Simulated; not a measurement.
Cm III, 94 electrons, occupied as [Rn] 5f8. Method: scalar-relativistic Kohn-Sham, r2SCAN, spin-unpolarised, spherical densities, finite nucleus; meta-GGA in the generalised Kohn-Sham scheme; Fermi nuclear charge, rms radius 5.8153 fm; computed with a radial shooting solver on a logarithmic mesh with Libxc functionals. Some entries of the table are withheld. Estimate them.

| orbital | occ. | eigenvalue (hartree) | r(max) (bohr) |
|---|---|---|---|
| 1s | 2 | -4735.247 | (1) |
| 2s | 2 | -901.9067 | 0.04517 |
| 2p | 6 | -737.9907 | (2) |
| 3s | 2 | -231.7603 | 0.1282 |
| 3p | 6 | -186.5688 | 0.1320 |
| 3d | 10 | -149.7279 | 0.1082 |
| 4s | 2 | -61.18209 | 0.2848 |
| 4p | 6 | -46.39787 | 0.3062 |
| 4d | 10 | -32.30764 | (3) |
| 4f | 14 | -17.72516 | 0.2668 |
| 5s | 2 | -14.22326 | 0.5866 |
| 5p | 6 | -9.57792 | 0.6528 |
| 5d | 10 | -4.85977 | 0.7313 |
| 6s | 2 | -2.48174 | 1.243 |
| 6p | 6 | -1.39184 | 1.499 |
| 5f | 8 | -0.60906 | 0.9240 |
| 7s | 0 | -0.51704 | 3.085 |
| 6d | 0 | -0.46452 | 2.162 |
| 7p | 0 | -0.33293 | 4.066 |

Answer. 
(1) 1s r(max) (bohr): 0.007508
(2) 2p r(max) (bohr): 0.03908
(3) 4d r(max) (bohr): 0.3090

Cost: the run behind this took 0.17 s of wall time on one thread of Arm Neoverse V2. The host was shared, so the time is rough.
